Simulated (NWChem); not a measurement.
```
               SMILES  formula  geometry optimised at
-  ------------------  -------  ---------------------
A  [Cl][Ga]([Cl])[Br]  GaBrCl2          PBE0/def2-SVP
B  [Cl][Sc]([Cl])[Br]  ScBrCl2          PBE0/def2-SVP
C  [Br][La]([Cl])[Cl]  LaBrCl2          PBE0/def2-SVP
D        [Br][Ba][SH]   BaHSBr          PBE0/def2-SVP
```

**Question.** Rank by lowest singlet excitation energy, lowest first, as NWChem gives it at PBE0/def2-SVPD, TDA; def2 core potentials past Kr. Flexible species stand in one conformer each, which need not be the lowest.

**Answer.** D (3.34 eV), B (4.11 eV), C (4.38 eV), A (5.43 eV)
